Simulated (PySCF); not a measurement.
A species of formula C5H13NSi2 has this rotational fingerprint, computed with PySCF, PBE0-D3(BJ)/def2-SVP geometry optimisation, gas phase:

```
Rotational constants : A = 3573, B = 729.2, C = 654.1 MHz
Dipole components    : |μa| = 0.00 D, |μb| = 0.26 D, |μc| = 0.24 D
Inertial defect      : -61.95 u·Å²
κ                    : -0.95
```

Question: Which candidate fits, each taken in the one conformer that was computed?
A. `[CH2:1]=[CH:2][CH2:3][Si@H:4]1[CH2:5][CH2:6][SiH2:7][NH:8]1` with C1–C2–C3–Si4 99°, C2–C3–Si4–C5 58°, C3–Si4–C5–C6 148°, Si4–C5–C6–Si7 -36°, C5–C6–Si7–N8 29°, C6–Si7–N8–Si4 -10°
B. `[CH2:1]=[CH:2][CH2:3][N:4]1[SiH2:5][CH2:6][CH2:7][SiH2:8]1` with C1–C2–C3–N4 118°, C2–C3–N4–Si5 -53°, C3–N4–Si5–C6 -167°, N4–Si5–C6–C7 -31°, Si5–C6–C7–Si8 39°, C6–C7–Si8–N4 -31°
C. `[CH3:1][C:2]#[C:3][Si@H:4]([CH2:5][CH3:6])[NH:7][SiH3:8]` with C3–Si4–C5–C6 56°, C3–Si4–N7–Si8 -100°

Answer: A. It is C=CC[Si@H]1CC[SiH2]N1, a near-prolate asymmetric top, point group C1. The candidates at the same level (rigid rotor, commonest isotopes):

```csv
SMILES,A (MHz),B (MHz),C (MHz),μa (D),μb (D),μc (D),Δ (u·Å²),point group,rotor
CC#C[Si@H](CC)N[SiH3],1401,787.8,529.6,1.58,0.30,1.27,-47.99,C1,asymmetric top
C=CC[Si@H]1CC[SiH2]N1,3573,729.2,654.1,0.00,0.26,0.24,-61.95,C1,near-prolate asymmetric top
C=CCN1[SiH2]CC[SiH2]1,2594,950.5,749.5,0.22,0.09,0.07,-52.27,C1,asymmetric top
```

`C=CCN1[SiH2]CC[SiH2]1` has B 30 % too high; `CC#C[Si@H](CC)N[SiH3]` has A 61 % too low. No structure here is proved a minimum.

Timing: 3 timed runs behind this (PBE0-D3(BJ)/def2-SVP geometry optimisation; inputs of 21 atoms) took 2.5 to 13 min of wall time each, on one thread of Arm Neoverse N1 or Intel Xeon Platinum 8488C. The hosts were shared with other jobs.
